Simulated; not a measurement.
Kinetic energies: the exact non-interacting value of the Kohn-Sham orbitals and orbital-free approximations, in hartree. Species: He [He]; Se+ [Ar] 3d10 4s2 4p3; Te4+ [Kr] 4d10 5s2; Bk4+ [Rn] 5f7; Bi [Hg] 6p3. All-electron calculation, non-relativistic Kohn-Sham, LDA (Slater exchange, Perdew-Wang correlation), spin-polarised, spherical densities, point nucleus. Program: a radial shooting solver on a logarithmic mesh with Libxc functionals. Every spin shell is full or empty, so the densities are truly spherical. Functionals are evaluated on that one density, not self-consistently.

functional,He,Se+,Te4+,Bk4+,Bi
exact,2.76739,2395.63,6601.76,29083.2,20084.0
Thomas-Fermi,2.4555,2251.4,6255.9,27826,19169
von Weizsacker,2.7674,1131.2,2708.1,9645.0,7017.0
TF + vW,5.2229,3382.7,8964.0,37471,26186
TF + vW/9,2.7630,2377.1,6556.8,28897,19949
LC94,2.7543,2395.4,6605.8,29095,20089
APBEK,2.7526,2397.3,6609.2,29100,20094
revAPBEK,2.7770,2402.6,6620.7,29136,20121
Perdew 92,2.7636,2377.4,6557.4,28899,19951
Thakkar,2.7631,2383.5,6562.7,28845,19926
Pearson,2.6311,2368.4,6541.4,28859,19919

Run times: 5 timed runs behind this took 0.05 to 0.23 s of wall time each (median 0.15 s), on one thread (processor not recorded).
